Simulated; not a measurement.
Reactions of C$_{2}$H$_{3}$BFNO, SMILES `FCB1N=CO1`.

Computed with an electronic-structure code on PBE0-D4/def2-TZVP structures; ΔE is electronic, products minus reactants. CBS: MP2 limit from def2 TZ/QZ plus the TZ coupled-cluster correction, frozen cores. This one scheme is used for every species, atoms too. DFT in def2-TZVPP. Open shells (•) are unrestricted, without spin–orbit coupling. Spin–orbit coupling would lower the free atoms: a little for B, C, F, O. def2 core potentials past Kr. For Sn outer-core shells are correlated without core-valence functions, so the limit isn't a true one: a few kJ/mol of doubt a bond, and 10 to 20 or more in all where bonds break to atoms. One conformer a species, not always the lowest.

```
                                                      reaction  PBE0-D4 (kJ/mol)  CCSD/CBS(def2) (kJ/mol)  ωB97X-V (kJ/mol)
                         `FCB1N=CO1` + H₂S → `SB1N=CO1` + `CF`               -83                      -78               -77
                 `FCB1N=CO1` → B• + 2 C• + F• + 3 H• + N• + O•              3884                     3737              3859
`FCB1N=CO1` + `[OH][SnH2][F]` → `OB1N=CO1` + `F[CH2][SnH2][F]`               -92                      -87               -86
                         `FCB1N=CO1` + H₂O → `OB1N=CO1` + `CF`              -148                     -147              -149
```

(1) Give the CCSD(T)/CBS values in the same order. (An estimate is asked.)

Largest T1 diagnostic: 0.016, for `SB1N=CO1`.

## Answers

(1) The calculation gave: -81, 3822, -86, -147 kJ/mol.

Wall times of runs on species here (3 to 9 atoms): PBE0-D4/def2-TZVPP single point (8 runs), 0.2 to 3.1 s each on 2 to 4 threads; PBE0-D4/def2-TZVP vibrational analysis (7 runs), 0.8 s to 1.8 min each on 2 threads. They ran on various AMD EPYC, Arm Neoverse and Intel Xeon processors (where recorded). Some hosts were shared, and the program was a development build.
